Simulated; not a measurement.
Md2+, configuration [Rn] 5f13 (the NIST ground configuration). All-electron calculation, scalar-relativistic Kohn-Sham, r2SCAN, spin-unpolarised, spherical densities, finite nucleus; meta-GGA in the generalised Kohn-Sham scheme; Fermi nuclear charge, rms radius 5.89 fm (estimated from 0.836 A^(1/3) + 0.57 fm). Program: a radial shooting solver on a logarithmic mesh with Libxc functionals.

Radial electron density D(r) = 4 pi r^2 rho(r):

```
   r/bohr * D(r) (the largest magnitude, 203, reaches the edge; | marks zero)
0.0007693 |      *
 0.001034 |         *
 0.001379 |             *
 0.001855 |                  *
 0.002474 |                        *
 0.003326 |                              *
 0.004471 |                                    *
 0.005964 |                                       *
 0.008018 |                                       *
  0.01069 |                                     *
  0.01438 |                                  *
  0.01933 |                                     *
  0.02578 |                                              *
  0.03466 |                                                      *
  0.04623 |                                                   *
  0.06216 |                                           *
  0.08357 |                                                *
   0.1115 |                                                     *
   0.1499 |                                       *
   0.1999 |                                   *
   0.2687 |                                       *
   0.3613 |                       *
   0.4819 |              *
   0.6479 |             *
   0.8641 |        *
    1.162 |    *
    1.562 |  *
    2.083 |*
    2.801 *
    3.736 *
    5.022 *
```

D(r) has 5 maxima, at r = 0.00700, 0.0367, 0.105, 0.252, 0.570 bohr, and minima at 0.0148, 0.0652, 0.182, 0.510 bohr, inside which lie 1.82, 10.72, 30.29, 63.32 electrons.

Run time: the calculation behind this needed 0.16 s on one thread (processor not recorded).
